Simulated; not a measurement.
Calculated with an electronic-structure code (gas phase, PBE0-D4/def2-TZVP geometries, no zero-point term in ΔE). CCSD(T)/CBS adds triple-zeta CCSD(T) − MP2 to the extrapolated MP2 energy (def2 sets, frozen cores). Functionals use def2-TZVPP. HSE06 is defined as in plane-wave codes.

Consider the formal exchange of groups at the Si–Si bond: `[SiH3][SiH]1B[SiH2]1` + `CC(F)F` → `FC(F)[SiH3]` + `C[SiH]1B[SiH2]1`.

Task: Is it downhill or uphill in electronic energy at CCSD(T)/CBS, and by how much? (Estimate.)

Result: Computed: Uphill: ΔE = +9.8 kcal/mol.

Task: What do these levels give: revPBE-D4, B97M-V, PBE0-D4, HSE06-D4, B2PLYP, r2SCAN, r2SCAN0, HSE06, BHLYP, CCSD(T)/def2-SVP, MP2/def2-TZVPP, SCS-MP2/def2-TZVPP? (Best estimate.)

Result: The calculation gave: revPBE-D4 9.7, B97M-V 11.6, PBE0-D4 11.4, HSE06-D4 11.4, B2PLYP 8.3, r2SCAN 10.1, r2SCAN0 10.8, HSE06 11.2, BHLYP 8.7, CCSD(T)/def2-SVP 13.0, MP2/def2-TZVPP 9.0, SCS-MP2/def2-TZVPP 8.5 kcal/mol.

Task: What do rigid-rotor, harmonic-oscillator terms from PBE0-D4/def2-TZVP frequencies (298.15 K, 1 bar) make of the CCSD(T)/CBS value? (Best estimate.)

Result: the program gave: ΔZPE = -1.4 kcal/mol, ΔH = +8.6 kcal/mol, ΔS = 9 J/(mol·K), ΔG = +7.9 kcal/mol.

Largest T1 diagnostic among the species: 0.016.

From BLYP to BHLYP (50 % exact exchange), in def2-TZVPP and without D4, ΔE moves by +2.1 kcal/mol. Leaving LDA and LC-ωPBE aside and taking each functional with its dispersion term where it has one, the values, not all of them listed here, spread over 4.8 kcal/mol, from BLYP-D4 to B97M-V. LDA lies +1.4 kcal/mol from PBE without D4.

Wall-clock times of runs on species here (8 to 11 atoms): BLYP-D4/def2-TZVPP single point (4 runs), 1.6 to 3.6 s each; PBE-D4/def2-TZVPP single point (4 runs), 1.9 to 4.4 s each; B97M-V/def2-TZVPP single point (4 runs), 6 to 17 s each; CCSD(T)/def2-TZVPP single point (4 runs), 49 s to 9.5 min each. They ran on 2 threads of various AMD EPYC and Arm Neoverse processors (where recorded). Some hosts were shared, and the program was a development build.
